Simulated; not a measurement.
A set of 12 reactions (substitution), with CCSD(T)/CBS values in kJ/mol:

```csv
reaction,ΔE
`CCCSCC` + `[OH][GeH3]` → `CC[O][GeH3]` + `CCSC`,44.9
`CBC1[SiH2][SiH2]1` + `OCS` → `COCS` + `BC1[SiH2][SiH2]1`,76.7
`CC[SiH2]CS` + `C[Si](O)(F)Cl` → `CCO[Si](C)(F)Cl` + `[SiH3]CS`,74.4
`C[CH](C)[Mg][OH]` + `CPC` → `CP(C)C` + `C[CH2][Mg][OH]`,-37.6
`B[CH2][AlH][CH3]` + CH₃OH → `CO[CH2][AlH][CH3]` + BH₃,155.2
`CC[O][SbH][SiH3]` + `[BH2][GaH][OH]` → `[BH2][GaH][O]CC` + `[OH][SbH][SiH3]`,2.3
`BOC(C)=O` + `[OH][Ge]([F])([F])[F]` → `CC(=O)[O][Ge]([F])([F])[F]` + `BO`,-26.4
`N=CC(F)([SiH3])S` + `NBO` → `N=COBN` + `FC([SiH3])S`,7.2
`CCCCCCCS` + `BO` → `BOCCS` + `CCCCC`,38.0
`C[Si](O)(S)Cl` + `[OH][Ti]([F])([Cl])[SeH]` → `C[O][Ti]([F])([Cl])[SeH]` + `O[SiH](S)Cl`,90.8
`CC(C)N` + `NC(O)O` → `CNC(O)O` + `CCN`,50.1
`O=CC(F)BF` + H₂S → `O=CC(F)S` + `BF`,47.8
```

Calculated with an electronic-structure code (gas phase, PBE0-D4/def2-TZVP geometries, no zero-point term in ΔE). CCSD(T)/CBS is the MP2 limit (def2-TZVPP, def2-QZVPP) plus CCSD(T) − MP2 in def2-TZVPP, frozen cores. This one scheme is used for every species. Functionals use def2-TZVPP. B3LYP here is the variant with VWN-RPA as its local correlation; programs differ in this. Elements past krypton have def2 core potentials. For Ga, Ge, Mg, Sb, Se, Ti outer-core shells are correlated without core-valence functions, which leaves a few kJ/mol of doubt a bond. Scalar relativity is left out up to krypton. Each species was taken in one conformer, which may not be the lowest. Close contacts that the SMILES don't draw, and that count in the energies: Ge···O 2.15 Å in `CC(=O)[O][Ge]([F])([F])[F]`.

Question: Give the mean, mean absolute and largest difference (level minus CCSD(T)/CBS, kJ/mol) for: PBE-D4, r2SCAN-D4, B3LYP-D4, ωB97X-V, ωB97M-V, PBE, PBE0, HF/def2-TZVPP, MP2/def2-TZVPP, CCSD/def2-TZVPP, CCSD(T)/def2-TZVPP, HF/def2-QZVPP, MP2/CBS(def2), CCSD/CBS(def2). (An estimate is asked.)

Answer: Computed: 
| level | mean | mean absolute | largest |
| --- | --- | --- | --- |
| PBE-D4 | -3.2 | 4.0 | -10.1 |
| r2SCAN-D4 | -2.4 | 4.3 | -10.3 |
| B3LYP-D4 | -4.9 | 5.8 | -9.5 |
| ωB97X-V | -4.4 | 4.8 | -9.9 |
| ωB97M-V | -1.7 | 3.1 | -5.7 |
| PBE | -4.0 | 5.8 | -11.1 |
| PBE0 | -2.2 | 4.3 | -10.4 |
| HF/def2-TZVPP | -7.3 | 13.1 | 21.8 |
| MP2/def2-TZVPP | 1.6 | 2.5 | 5.1 |
| CCSD/def2-TZVPP | -1.3 | 3.0 | -5.2 |
| CCSD(T)/def2-TZVPP | -1.6 | 2.4 | -4.3 |
| HF/def2-QZVPP | -7.3 | 13.2 | 22.9 |
| MP2/CBS(def2) | 3.1 | 4.3 | 7.7 |
| CCSD/CBS(def2) | 0.3 | 1.7 | 5.1 |

The largest T1 diagnostic in the set is 0.023, for `[OH][Ti]([F])([Cl])[SeH]` (customary mark 0.02).

CCSD(T)/CBS is a level of theory with its own doubt, and the functionals carry their triple-zeta basis error, so these figures describe this set and don't rank the functionals.

Wall-clock times of runs on species here (3 to 24 atoms): PBE-D4/def2-TZVPP single point (47 runs), 0.2 to 9 s each on 2 to 4 threads, plus one NVIDIA H100 GPU for 10 of the runs; wB97X-V/def2-TZVPP single point (47 runs), 0.45 to 17 s each on 2 to 4 threads, plus one NVIDIA H100 GPU for 10 of the runs; MP2/def2-QZVPP single point (39 runs), 4.2 to 33 s each on 2 to 4 threads, plus one NVIDIA H100 GPU for 11 of the runs; PBE0-D4/def2-TZVP vibrational analysis (33 runs), 2.1 s to 3.9 min each on 2 to 4 threads, plus one NVIDIA H100 GPU for one of the runs. They ran on various AMD EPYC, Arm Neoverse and Intel Xeon processors (where recorded). Some hosts and some GPUs were shared, and the program was a development build.
